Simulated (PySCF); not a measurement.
Polarisability and C₆ of Sg⁶⁹⁺ (seaborgium, charge +69)

[Kr] 4d1, 2D determinant. Calculation: PySCF 2.14, in an even-tempered Gaussian basis (17 s from 12 bohr⁻², ratio 2.5; 14 p from 16 bohr⁻², ratio 2.5; 8 d from 16 bohr⁻², ratio 2.5; 4 f from 64 bohr⁻², ratio 2.7; 3 g from 96 bohr⁻², ratio 2.7); scalar relativity by spin-free X2C-1e. Coupled (time-dependent) response in atomic units; α is the mean over directions.

| method | mean α (bohr³) | α xx, yy, zz | C₆ (like pair) | S(−4) |
| --- | --- | --- | --- | --- |
| UHF | 0.006929 | 0.006685, 0.006685, 0.007416 | 0.0009838 | 1.250e-05 |

S(−4) is the Cauchy moment in α(ω) = α(0) + S(−4) ω² + …

Spin-orbit coupling is absent.

α(iu) at UHF:

```csv
u (hartree),α(iu) (bohr³)
0,0.006929
3.00,0.006818
6.00,0.006510
12.0,0.005541
18.0,0.004497
24.0,0.003623
30.0,0.002958
45.0,0.001944
60.0,0.001422
90.0,0.0009135
150,0.0005145
```

A single London oscillator, α(iu) = α/(1 + u²/ω²), gives C₆ = (3/4) ω α². Matching the computed C₆ needs ω = 4 × 0.0009838 / (3 × 0.006929²) = 27.3 hartree.

For an ion, C₆ is the dispersion term alone; charge-induced terms of lower order in 1/R come first.

The components differ because the open shell of this determinant is not spherical; for a pure term their mean is the scalar polarisability.

Spin-orbit coupling, absent here, splits the open shell strongly.
